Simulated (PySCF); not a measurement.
Someone meant to run WB97X/6-31G* in PySCF on hydrogen peroxide (H₂O₂), singlet, geometry from GFN2-xTB.

PySCF was given this input:
```python
from pyscf import gto, scf, dft

mol = gto.M(
    atom='''
O    -0.023120    0.709965   -0.012564
O     0.023120   -0.709965    0.012564
H     0.913898    0.942485   -0.032627
H    -0.913898   -0.942485    0.032627
''',
    basis='6-31g*',
    charge=0,
    spin=0,
    verbose=3,
)

mf = dft.RKS(mol)
mf.xc = 'wb97x'
mf.omega = 0.5669
mf.kernel()
```

It wrote (shortened):

```
converged SCF energy = -151.494507237518
```

### Question
Why isn't this the intended calculation, and what should change?

### Answer
Omega was given in inverse ångström, but PySCF reads inverse bohr. The run ends without an error, but with the wrong result: -151.49451 Eh against -151.48890 Eh for the correct input (-3.52 kcal/mol). Mend: drop the line or give bohr^-1.
```diff
 mf.xc = 'wb97x'
-mf.omega = 0.5669
 mf.kernel()
```
